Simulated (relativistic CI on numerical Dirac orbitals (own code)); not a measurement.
# Slater and spin-orbit integrals, Fm XCIX

Calculated at this level of theory: Dirac-Coulomb-Breit CI, orbitals from a KLI potential per configuration, model QED (radiative potential, 1s self-energy scaled to tabulated hydrogen-like ionisation energies), unscaled Slater integrals (own radial code, finite nucleus).

Slater integrals F^k, G^k are unscaled and averaged over j, outside the closed core (none); ζ comes from projecting the Hamiltonian with its Breit term on Σ l·s of the shell.

- 1s2s: G^0(1s,2s) = 918060 cm⁻¹; <r>(1s) = 0.0119, <r^2>(1s) = 0.0002012, <r>(2s) = 0.04726, <r^2>(2s) = 0.002711 (bohr units).
- 1s2p: G^1(1s,2p) = 999580, ζ(2p) = 3.5606e+07 cm⁻¹; <r>(1s) = 0.0119, <r^2>(1s) = 0.0002011, <r>(2p) = 0.04421, <r^2>(2p) = 0.00243 (bohr units).
- 1s3s: G^0(1s,3s) = 232840 cm⁻¹; <r>(1s) = 0.01189, <r^2>(1s) = 0.0002009, <r>(3s) = 0.1133, <r^2>(3s) = 0.01484 (bohr units).

Averages of the first 10 configurations, taken without configuration mixing, which lowers the lowest level and can move excited configurations by several eV; other configurations of the list can lie among them:

```json
{"Configuration": "1s²", "Parity": "even", "States": "1", "Average energy above the lowest level (eV)": "2"}
{"Configuration": "1s2s", "Parity": "even", "States": "4", "Average energy above the lowest level (eV)": "116938"}
{"Configuration": "1s2p", "Parity": "odd", "States": "12", "Average energy above the lowest level (eV)": "121451"}
{"Configuration": "1s3s", "Parity": "even", "States": "4", "Average energy above the lowest level (eV)": "140650"}
{"Configuration": "1s3p", "Parity": "odd", "States": "12", "Average energy above the lowest level (eV)": "141991"}
{"Configuration": "1s3d", "Parity": "even", "States": "20", "Average energy above the lowest level (eV)": "142936"}
{"Configuration": "1s4s", "Parity": "even", "States": "4", "Average energy above the lowest level (eV)": "148632"}
{"Configuration": "1s4p", "Parity": "odd", "States": "12", "Average energy above the lowest level (eV)": "149188"}
{"Configuration": "1s4d", "Parity": "even", "States": "20", "Average energy above the lowest level (eV)": "149584"}
{"Configuration": "1s4f", "Parity": "odd", "States": "28", "Average energy above the lowest level (eV)": "149719"}
```

A run of the calculation behind this needed 1.9 s of wall time on one thread (processor not recorded).
